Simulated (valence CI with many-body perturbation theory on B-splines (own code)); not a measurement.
## E1 transitions of Ts101+

Level of theory: relativistic CI+MBPT: six valence electrons over a frozen Dirac-Fock core [Ne], a basis of 9 s, 9 p, 8 d, 6 f, 3 g, 1 h functions for each j, with the one-electron correlation potential Σ1, the two-electron term Σ2, the three-electron term Σ3, Breit, model QED; selected CI, second order for the rest, scaled by the run's own slope (own B-spline code, finite nucleus).

No measured spectrum was set against this ion. As an estimate, large intervals hold to a few tenths of a per cent, small ones and those within an open d or f shell to about a per cent. Among the levels kept, up to 1800 cm⁻¹ of a level comes from second order outside the variational space, and about a tenth of that is noise between levels of different J, which matters for small intervals. The start configuration was taken from a lighter ion of the sequence.

Lines 151 to 194 of 194 in falling wavelength, among levels below 4794.5 eV, chosen from the strongest by gf and those to the six lowest levels. Wavelengths and rates use the calculated energies. Electric multipoles are in the length gauge with retardation, E1 and E2 with the static RPA response of the core. Weak lines are less certain than strong ones. Lines between different terms over intervals too small for the method are left out, as are lines whose strength nearly cancels. The highest levels of a list are the least certain.

Levels are named by their leading jj configuration (3d3/2^4 stands for four electrons in 3d with j = 3/2), which in mixed levels can hold well under half, so a name can repeat and another be missing. Letters in brackets count levels of one name in rising energy.

| λ vac (Å) | Upper | Lower | A (s⁻¹) | S (a.u.) |
| --- | --- | --- | --- | --- |
| 2.964 | (3s^2 3p1/2 3p3/2^2 3d3/2) J=1 [a] | (3s^2 3p1/2^2 3p3/2^2) J=0 | 2.29e+13 | 8.83e-04 |
| 2.958 | (3s 3p1/2^2 3p3/2^3) J=2 | (3s^2 3p1/2^2 3p3/2^2) J=2 | 8.99e+13 | 5.74e-03 |
| 2.955 | (3s 3p1/2^2 3p3/2^2 3d3/2) J=1 [b] | (3s^2 3p1/2^2 3p3/2 3d3/2) J=0 | 6.61e+11 | 2.53e-05 |
| 2.954 | (3s 3p1/2^2 3p3/2^2 3d3/2) J=1 [b] | (3s^2 3p1/2^2 3p3/2 3d3/2) J=1 | 2.10e+12 | 8.03e-05 |
| 2.947 | (3s^2 3p1/2 3p3/2 3d3/2^2) J=2 [a] | (3s^2 3p1/2^2 3p3/2 3d3/2) J=1 | 2.15e+13 | 1.36e-03 |
| 2.946 | (3s^2 3p1/2 3p3/2 3d3/2^2) J=2 [a] | (3s^2 3p1/2^2 3p3/2 3d3/2) J=3 | 2.14e+12 | 1.35e-04 |
| 2.943 | (3s^2 3p1/2 3p3/2^2 3d3/2) J=1 [b] | (3s^2 3p1/2^2 3p3/2^2) J=0 | 2.09e+13 | 7.90e-04 |
| 2.942 | (3s 3p1/2^2 3p3/2^2 3d3/2) J=1 [b] | (3s^2 3p1/2^2 3p3/2 3d3/2) J=2 | 9.38e+13 | 3.54e-03 |
| 2.940 | (3s 3p1/2^2 3p3/2^2 3d3/2) J=0 | (3s^2 3p1/2^2 3p3/2 3d3/2) J=1 | 1.02e+14 | 1.28e-03 |
| 2.940 | (3s 3p1/2^2 3p3/2^2 3d3/2) J=1 [c] | (3s^2 3p1/2^2 3p3/2 3d3/2) J=0 | 2.33e+13 | 8.76e-04 |
| 2.939 | (3s 3p1/2^2 3p3/2^2 3d3/2) J=1 [c] | (3s^2 3p1/2^2 3p3/2 3d3/2) J=1 | 1.89e+13 | 7.09e-04 |
| 2.939 | (3s 3p1/2^2 3p3/2^2 3d3/2) J=3 [b] | (3s^2 3p1/2^2 3p3/2 3d3/2) J=3 | 9.04e+13 | 7.92e-03 |
| 2.938 | (3s^2 3p1/2 3p3/2^2 3d3/2) J=1 [a] | (3s^2 3p1/2^2 3p3/2^2) J=2 | 4.69e+13 | 1.76e-03 |
| 2.935 | (3s^2 3p1/2 3p3/2 3d3/2^2) J=2 [a] | (3s^2 3p1/2^2 3p3/2 3d3/2) J=2 | 3.55e+13 | 2.22e-03 |
| 2.932 | (3s 3p1/2^2 3p3/2^2 3d3/2) J=2 [b] | (3s^2 3p1/2^2 3p3/2 3d3/2) J=1 | 1.71e+12 | 1.06e-04 |
| 2.930 | (3s 3p1/2^2 3p3/2^2 3d3/2) J=2 [b] | (3s^2 3p1/2^2 3p3/2 3d3/2) J=3 | 9.65e+13 | 5.99e-03 |
| 2.928 | (3s 3p1/2^2 3p3/2^2 3d3/2) J=3 [b] | (3s^2 3p1/2^2 3p3/2 3d3/2) J=2 | 5.33e+13 | 4.62e-03 |
| 2.927 | (3s 3p1/2^2 3p3/2^2 3d3/2) J=1 [c] | (3s^2 3p1/2^2 3p3/2 3d3/2) J=2 | 7.41e+12 | 2.75e-04 |
| 2.924 | (3s^2 3p1/2 3p3/2^2 3d3/2) J=2 [a] | (3s^2 3p1/2^2 3p3/2^2) J=2 | 4.85e+11 | 2.99e-05 |
| 2.920 | (3s 3p1/2^2 3p3/2^2 3d3/2) J=2 [b] | (3s^2 3p1/2^2 3p3/2 3d3/2) J=2 | 1.17e+12 | 7.17e-05 |
| 2.917 | (3s^2 3p1/2 3p3/2^2 3d3/2) J=1 [b] | (3s^2 3p1/2^2 3p3/2^2) J=2 | 3.07e+13 | 1.13e-03 |
| 2.916 | (3s^2 3p1/2 3p3/2^2 3d3/2) J=3 [a] | (3s^2 3p1/2^2 3p3/2^2) J=2 | 3.10e+12 | 2.65e-04 |
| 2.912 | (3s^2 3p1/2 3p3/2 3d3/2^2) J=3 | (3s^2 3p1/2^2 3p3/2 3d3/2) J=3 | 3.37e+13 | 2.88e-03 |
| 2.912 | (3s^2 3p1/2 3p3/2 3d3/2^2) J=4 | (3s^2 3p1/2^2 3p3/2 3d3/2) J=3 | 9.52e+13 | 1.04e-02 |
| 2.907 | (3s^2 3p1/2 3p3/2 3d3/2^2) J=1 [a] | (3s^2 3p1/2^2 3p3/2 3d3/2) J=0 | 1.59e+14 | 5.78e-03 |
| 2.906 | (3s^2 3p1/2 3p3/2 3d3/2^2) J=1 [a] | (3s^2 3p1/2^2 3p3/2 3d3/2) J=1 | 1.43e+14 | 5.19e-03 |
| 2.903 | (3s 3p1/2^2 3p3/2^2 3d3/2) J=2 [c] | (3s^2 3p1/2^2 3p3/2 3d3/2) J=1 | 2.00e+14 | 1.21e-02 |
| 2.902 | (3s^2 3p1/2 3p3/2 3d3/2^2) J=3 | (3s^2 3p1/2^2 3p3/2 3d3/2) J=2 | 1.73e+14 | 1.46e-02 |
| 2.901 | (3s 3p1/2^2 3p3/2^2 3d3/2) J=2 [c] | (3s^2 3p1/2^2 3p3/2 3d3/2) J=3 | 4.14e+12 | 2.50e-04 |
| 2.895 | (3s^2 3p1/2 3p3/2 3d3/2^2) J=1 [a] | (3s^2 3p1/2^2 3p3/2 3d3/2) J=2 | 1.88e+12 | 6.77e-05 |
| 2.891 | (3s 3p1/2^2 3p3/2^2 3d3/2) J=2 [c] | (3s^2 3p1/2^2 3p3/2 3d3/2) J=2 | 2.02e+14 | 1.20e-02 |
| 2.890 | (3s^2 3p1/2 3p3/2^2 3d3/2) J=2 [b] | (3s^2 3p1/2^2 3p3/2^2) J=2 | 1.34e+13 | 7.99e-04 |
| 2.872 | (3s^2 3p1/2 3p3/2^2 3d3/2) J=1 [c] | (3s^2 3p1/2^2 3p3/2^2) J=0 | 2.55e+13 | 8.93e-04 |
| 2.869 | (3s^2 3p1/2 3p3/2^2 3d3/2) J=3 [b] | (3s^2 3p1/2^2 3p3/2^2) J=2 | 2.74e+14 | 2.24e-02 |
| 2.862 | (3s^2 3p1/2 3p3/2 3d3/2^2) J=1 [b] | (3s^2 3p1/2^2 3p3/2 3d3/2) J=0 | 1.17e+13 | 4.07e-04 |
| 2.861 | (3s^2 3p1/2 3p3/2 3d3/2^2) J=1 [b] | (3s^2 3p1/2^2 3p3/2 3d3/2) J=1 | 1.64e+14 | 5.70e-03 |
| 2.858 | (3s^2 3p1/2 3p3/2 3d3/2^2) J=2 [b] | (3s^2 3p1/2^2 3p3/2 3d3/2) J=1 | 1.06e+14 | 6.08e-03 |
| 2.857 | (3s^2 3p1/2 3p3/2 3d3/2^2) J=2 [b] | (3s^2 3p1/2^2 3p3/2 3d3/2) J=3 | 2.15e+12 | 1.24e-04 |
| 2.857 | (3s^2 3p1/2 3p3/2^2 3d3/2) J=2 [c] | (3s^2 3p1/2^2 3p3/2^2) J=2 | 4.29e+14 | 2.47e-02 |
| 2.856 | (3s^2 3p1/2 3p3/2^2 3d3/2) J=1 [d] | (3s^2 3p1/2^2 3p3/2^2) J=0 | 3.81e+14 | 1.32e-02 |
| 2.850 | (3s^2 3p1/2 3p3/2 3d3/2^2) J=1 [b] | (3s^2 3p1/2^2 3p3/2 3d3/2) J=2 | 1.51e+14 | 5.18e-03 |
| 2.847 | (3s^2 3p1/2 3p3/2^2 3d3/2) J=1 [c] | (3s^2 3p1/2^2 3p3/2^2) J=2 | 3.74e+14 | 1.28e-02 |
| 2.847 | (3s^2 3p1/2 3p3/2 3d3/2^2) J=2 [b] | (3s^2 3p1/2^2 3p3/2 3d3/2) J=2 | 2.83e+14 | 1.61e-02 |
| 2.833 | (3s^2 3p1/2 3p3/2^2 3d3/2) J=1 [d] | (3s^2 3p1/2^2 3p3/2^2) J=2 | 2.58e+14 | 8.69e-03 |

Run time: the calculation behind this took 6.5 min of wall time on one thread of Intel Xeon at 2.3 GHz. The host was shared with other jobs.
